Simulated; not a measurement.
Values are calculated unless marked as measured or tabulated.
Nd XIII, configuration [Kr] 4d9 5s2 5p1 (not the ground configuration). Code: a radial shooting solver on a logarithmic mesh with Libxc functionals. Model: scalar-relativistic Kohn-Sham, LDA (Slater exchange, Perdew-Wang correlation), spin-polarised, spherical densities, finite nucleus; open shells are filled with parallel spins first (spin-orbit coupling, left out, can overturn this in heavy ions); Fermi nuclear charge, rms radius 4.9123 fm.

X-ray form factor f0, the Fourier transform of the density (f0(0) = 48):

| sin(theta)/lambda (1/angstrom) | f0 (electrons) |
|---|---|
| 0.05 | 47.734 |
| 0.1 | 46.957 |
| 0.15 | 45.728 |
| 0.2 | 44.137 |
| 0.25 | 42.286 |
| 0.3 | 40.279 |
| 0.4 | 36.147 |
| 0.5 | 32.252 |
| 0.6 | 28.815 |
| 0.8 | 23.399 |
| 1 | 19.644 |
| 1.25 | 16.538 |
| 1.5 | 14.281 |
| 2 | 10.462 |

The run behind this took 0.2 s of wall time on one thread (processor not recorded).
